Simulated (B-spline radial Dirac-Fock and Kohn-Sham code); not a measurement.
Calculated with an atomic code on a B-spline grid, using configuration-average Dirac-Fock orbitals.

**Question.** This computed X-ray form factor belongs to an atom or ion in its tabulated ground configuration. Which?

```tsv
sin θ/λ (Å⁻¹)	f₀
0.1	29.942
0.25	29.639
0.3	29.482
0.4	29.091
1	25.054
2.5	13.108
3	10.400
4	7.002
6	4.604
```

**Answer.** Po⁵⁴⁺, with 30 electrons in [Ar] 3d10 4s2. f₀ tends to the number of electrons as s goes to zero, which the first rows give only roughly, and the rate of fall reflects the nuclear charge, 84.

**Question.** This computed X-ray form factor belongs to an atom or ion in its tabulated ground configuration. Which?

```
sin θ/λ (Å⁻¹)      f₀
         0.11  33.892
         0.18  33.713
         0.31  33.161
         0.53  31.655
         0.64  30.684
         0.76  29.502
         0.91  27.905
         1.57  20.827
         2.68  12.825
```

**Answer.** Fr⁵³⁺, with 34 electrons in [Ar] 3d10 4s2 4p4. f₀ tends to the number of electrons as s goes to zero, which the first rows give only roughly, and the rate of fall reflects the nuclear charge, 87.
